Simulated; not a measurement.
Input:

Input:
```yaml
crystal:
  periodic: [false, false, false]
  atoms:
    - {symbol: C, position_ang: [-0.13704582, -0.51533626, -0.94136449]}
    - {symbol: C, position_ang: [-1.25989771, -0.60727356, 0.06419813]}
    - {symbol: Cl, position_ang: [-2.05367731, 1.18681658, 0.04822988]}
    - {symbol: C, position_ang: [1.09985487, 0.21190739, -0.43394654]}
    - {symbol: Cl, position_ang: [2.14301352, -0.80070708, 0.68655903]}
    - {symbol: H, position_ang: [0.14458868, -1.54118430, -1.21526243]}
    - {symbol: H, position_ang: [-0.38720526, 0.00380284, -1.89413215]}
    - {symbol: H, position_ang: [-2.08262904, -1.14643420, -0.42627624]}
    - {symbol: H, position_ang: [1.77630394, 0.50116693, -1.23813434]}
    - {symbol: H, position_ang: [0.81275831, 1.08300156, 0.14907087]}
basis:
  gaussian:
    orbitals: def2-TZVPD
hamiltonian:
  xc: {name: B2PLYP}
total_charge: -1
magnetization: {spin_polarized: false}
correlation: {electrons: outside_noble_gas}
```

Task: Which total energy does the run end on?

Result: -1037.39733 Eh (B2PLYP/def2-TZVPD). The basis has 248 functions.

It need not be the lowest isomer of its formula. Whether it binds its extra electron was not tested at this geometry.
